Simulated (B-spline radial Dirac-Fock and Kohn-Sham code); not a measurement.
Electron momentum distribution of Am: Compton profiles

System: the free americium atom, [Rn] 5f7 6d2 (not the ground configuration).

Model: the impulse approximation on Dirac-Fock densities. Program: an atomic code on a B-spline grid. pz is in atomic units of momentum; subshell profiles are per electron, for a selection of subshells; open shells are spread over both j values by their weights.

| pz | J total | J 1s1/2 | J 3d5/2 | J 6d3/2 | J 6d5/2 |
| --- | --- | --- | --- | --- | --- |
| 0 | 11.76 | 0.00706 | 0.0242 | 0.774 | 0.815 |
| 0.14 | 11.72 | 0.00706 | 0.0242 | 0.772 | 0.812 |
| 0.2 | 11.65 | 0.00706 | 0.0242 | 0.760 | 0.797 |
| 0.28 | 11.47 | 0.00706 | 0.0242 | 0.713 | 0.741 |
| 0.4 | 11.00 | 0.00706 | 0.0242 | 0.581 | 0.589 |
| 0.57 | 10.16 | 0.00706 | 0.0242 | 0.373 | 0.362 |
| 0.8 | 9.034 | 0.00706 | 0.0242 | 0.185 | 0.170 |
| 1.1 | 7.764 | 0.00705 | 0.0242 | 0.0728 | 0.0625 |
| 1.6 | 6.343 | 0.00705 | 0.0242 | 0.0151 | 0.0117 |
| 2.3 | 5.196 | 0.00705 | 0.0242 | 0.00280 | 0.00242 |
| 3.2 | 3.947 | 0.00704 | 0.0242 | 0.00231 | 0.00212 |
| 4.6 | 2.660 | 0.00702 | 0.0242 | 0.00104 | 0.000830 |
| 6.4 | 1.977 | 0.00698 | 0.0240 | 0.000208 | 0.000172 |
| 9.1 | 1.315 | 0.00691 | 0.0231 | 0.000151 | 0.000133 |
| 13 | 0.7311 | 0.00677 | 0.0199 | 4.71e-05 | 3.62e-05 |
| 18 | 0.4015 | 0.00652 | 0.0135 | 1.19e-05 | 1.08e-05 |
| 26 | 0.1845 | 0.00600 | 0.00539 | 9.52e-06 | 8.20e-06 |
| 37 | 0.07845 | 0.00515 | 0.00122 | 3.03e-06 | 2.32e-06 |
| 52 | 0.03146 | 0.00394 | 0.000170 | < 1e-6 | < 1e-6 |
| 73 | 0.01234 | 0.00255 | 1.57e-05 | < 1e-6 | < 1e-6 |

J(0) = 11.76. The 6p3/2 subshell gives the largest part, 15 %.

Mean momentum ⟨p⟩ by subshell (a.u.): 1s1/2 119, 2s1/2 42.1, 2p1/2 54.4, 2p3/2 42.9, 3s1/2 20.7, 3p1/2 24.7, 3p3/2 21.2, 3d3/2 25.5, 3d5/2 24.5, 4s1/2 11.1, 4p1/2 12.5, 4p3/2 11.1, 4d3/2 12.5, 4d5/2 12.1, 4f5/2 13.3, 4f7/2 13.1, 5s1/2 5.61, 5p1/2 6.04, 5p3/2 5.37, 5d3/2 5.46, 5d5/2 5.26, 5f5/2 3.97, 5f7/2 3.84, 6s1/2 2.32, 6p1/2 2.34, 6p3/2 1.94, 6d3/2 0.944, 6d5/2 0.883.

Values without a named source are computed, but for edge energies of neutral atoms, which are taken from tables.
